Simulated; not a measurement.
The numbers below are computed, except where a source is named.
Species: the mercury ion Hg2+. Configuration: [Kr] 4d10 4f14 5p6 5d10 6d2 (not the ground configuration).

Code: a radial shooting solver on a logarithmic mesh with Libxc functionals. Model: scalar-relativistic Kohn-Sham, exchange-only LDA, spin-polarised, spherical densities, finite nucleus; open shells are filled with parallel spins first (spin-orbit coupling, left out, can overturn this in heavy ions); Fermi nuclear charge, rms radius 5.4648 fm.

Energy parts (eV):
| part | energy |
|---|---|
| total | -533009.20 |
| kinetic | 597951.46 |
| electron-nucleus | -1324907.37 |
| Hartree | 203455.20 |
| exchange | -9508.50 |

Orbitals (lengths in bohr, moments of r in powers of bohr; r(90%) holds 90 % of the orbital's charge):
orbital  occ.  eigenvalue (eV)  r(90%)      <r>      <r^2>   <1/r>
1s up       1        -83113.58  0.0304  0.01660  0.0003814   97.45
1s down     1        -83113.58  0.0304  0.01660  0.0003814   97.45
2s up       1        -14768.15   0.109  0.06998   0.005804   22.87
2s down     1        -14768.14   0.109  0.06998   0.005804   22.87
2p up       3        -12751.08   0.103  0.06330   0.004900   20.28
2p down     3        -12751.07   0.103  0.06330   0.004900   20.28
3s up       1        -3536.935   0.265   0.1808    0.03741   8.476
3s down     1        -3536.927   0.265   0.1808    0.03741   8.476
3p up       3        -2953.853   0.273   0.1822    0.03852   7.717
3p down     3        -2953.844   0.273   0.1822    0.03852   7.717
3d up       5        -2337.822   0.256   0.1651    0.03189   7.258
3d down     5        -2337.810   0.256   0.1651    0.03189   7.258
4s up       1        -810.3656   0.573   0.3995     0.1801   3.643
4s down     1        -810.3488   0.573   0.3995     0.1801   3.643
4p up       3        -618.9993   0.617   0.4256     0.2058   3.285
4p down     3        -618.9821   0.617   0.4256     0.2058   3.285
4d up       5        -391.4257   0.669   0.4487     0.2325   2.949
4d down     5        -391.4053   0.669   0.4487     0.2325   2.949
4f up       7        -138.7871   0.765   0.4797     0.2768   2.543
4f down     7        -138.7617   0.765   0.4797     0.2767   2.543
5p up       3        -104.5111    1.46    1.013      1.157   1.316
5p down     3        -104.4314    1.46    1.013      1.156   1.316
5d up       5         -43.8664    1.98    1.320      2.007  0.9904
5d down     5         -43.7043    1.96    1.312      1.977  0.9944
6d up       2         -11.0845    5.70    3.965      17.58  0.3156
6d down     0          -8.1055    6.02    4.038      18.64  0.3174

The highest occupied level is 6d up at -11.084 eV. The density falls to 0.001 e/bohr^3 at r = 5.15 bohr. Spin moment in Bohr magnetons: 2.

Run time: the calculation behind this took 0.19 s of wall time on one thread (processor not recorded).
